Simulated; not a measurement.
The same path of CH₃NOTe (7 atoms, charge 0, multiplicity 1) was run 3 times with different band settings. Lost on the way: O3–H6. Made: N1–H6.

All numbers below come from RKS BHLYP-D4/def2-SVP.

Relaxed end points:

```xyz
7
Properties=species:S:1:pos:R:3
N 0.543 -1.413 -0.129
C 0.131 -0.243 0.017
O 0.583 0.543 0.988
Te -1.336 0.762 -1.183
H 0.128 -1.911 -0.903
H 1.232 0.029 1.481
H -1.218 2.164 -0.318
```

```xyz
7
Properties=species:S:1:pos:R:3
N 0.604 -1.071 0.177
C 0.119 0.179 0.305
O 0.447 0.962 1.136
Te -1.419 0.652 -1.183
H 0.382 -1.655 -0.606
H 1.336 -1.358 0.807
H -1.408 2.222 -0.681
```

Common settings: optimiser quadratic models (default); start path through a guess of the saddle point; force threshold 0.05 eV/Å; iteration limit 60; end points relaxed.

| run | movable images | climbing image | spring |
| --- | --- | --- | --- |
| 1 | 7 | yes | 5.0 eV/Å² |
| 2 | 7 | yes | 2.0 to 10.0 eV/Å², energy-weighted |
| 3 | 8 | no | 5.0 eV/Å² |

Problem. What does each run give, and how far can it be trusted?

Solution. Run 1: converged after 33 iterations, highest image 1.575 eV above the first end. A vibrational analysis at the climbing image gives one clearly imaginary mode, 2121i cm⁻¹: a first-order saddle point.
Run 2: converged after 31 iterations, highest image 1.575 eV above the first end. Another band between the same ends (7 images) ends at a top of the same energy, where a vibrational analysis finds 1 clearly imaginary mode.
Run 3: converged after 28 iterations, highest image 1.562 eV above the first end. No image climbed, so the highest image needn't sit at the top of the path.
The orbitals stay closed-shell, which can raise the energy where a bond breaks towards radicals; this wasn't checked here.

Wall time of the runs: BHLYP-D4/def2-SVP relaxation (2 runs, 7 atoms), 25 to 27 s each; BHLYP-D4/def2-SVP vibrational analysis, 36 s; BHLYP-D4/def2-SVP path search (3 runs, 7 atoms), 4.2 to 4.3 min each. They ran on 2 threads of AMD EPYC 9R45 (Zen 5). Launch command: `dft run input.yaml --threads 2 --pin off --max-ram 3072MiB --backend cpu --events-out ev --progress --plain --runs-dir out`. The times give a sense of scale, and aren't a controlled comparison. The hosts were shared with other jobs. The program was a development build.
